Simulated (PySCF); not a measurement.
**Finite-field polarisability of B⁻ (boron, charge -1)**

[He] 2s2 2p2, high-spin 3P determinant. All numbers are calculated (PySCF 2.14, scalar relativity by spin-free X2C-1e, in x2c-QZVPPall with one added diffuse shell each of s, p, d, f type (8s5p4d3f1g, 73 functions)). Frozen: 1s2. Energy changes in a uniform field (μhartree):

```tsv
axis	F (au)	HF	MP2	CCSD	CCSD(T)
x	0.0019	-104.080	-113.122	-116.411	-120.212
x	0.0038	-416.522	-452.704	-465.851	-481.046
y	0.0012	-107.923	-107.338	-123.885	-128.164
y	0.0024	-439.276	-427.920	-499.173	-515.164
```

By symmetry the remaining axis equals y.

**Question.** Derive α along x at CCSD(T) from the two fields.

**Answer.** With ΔE = −αF²/2 − γF⁴/24, α = −(16 ΔE(F) − ΔE(2F))/(6F²) = 66.59 bohr³.

**Question.** And the mean polarisability at each level?

**Answer.** The components xx, yy, zz at CCSD(T) are 66.59, 177.7, 177.7, the third axis being equal by symmetry to one of the two computed. Means: HF 118.6, MP2 120.4, CCSD 135.9, CCSD(T) 140.7 bohr³.

The polarisability of an anion needs two sets of diffuse s and p functions; this basis lacks them, so these values show the method and not the converged property.
